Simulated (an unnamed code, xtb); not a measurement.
One start relaxed at several levels (xtb for GFN2-xTB, else the unnamed code in def2-TZVP; the unnamed code runs restricted): GeSe3, start arrangement: rhombus, atoms in the order Se-Ge-Se-Se.

```xyz
4

Se    -1.1927     0.2164     0.3290
Ge    -0.1153     1.6078    -1.4757
Se     1.1927    -0.2164    -0.3290
Se     0.1153    -1.6078     1.4757
```
Charge 0, spin multiplicity 1.

Bonds are judged by distance (1.2 times the sum of covalent radii, 1.32 for bridging hydrogen, 1.5 where pieces are held stiffly; atoms across a flat four-ring of two O, N, S or halogen bridges, and doubly bridged s-block atoms, are not joined).

```csv
level,first stationary point,lowering from it (kcal/mol),final structure,point group,Ge–Se bonds (Å),Se–Se bonds (Å),lowest mode (cm⁻¹),"rough cost (core-s, shared machine)"
GFN2-xTB,minimum,0.0,"planar, 4 bonds (1 Ge with 2 neighbours, 3 Se with 2 neighbours) [Ge]1[Se][Se][Se]1",C2v,2.419,2.358,62,-
PBE-D3(BJ),minimum,0.0,"planar, 4 bonds (1 Ge with 2 neighbours, 3 Se with 2 neighbours) [Ge]1[Se][Se][Se]1",C2v,?,?,84,100
```

Task: Estimate the withheld PBE-D3(BJ) entries.

Result: 
- PBE-D3(BJ), Ge–Se bonds (Å): 2.434
- PBE-D3(BJ), Se–Se bonds (Å): 2.362

The multiplicity was held at 1; other spin states were not compared, and one may lie lower.
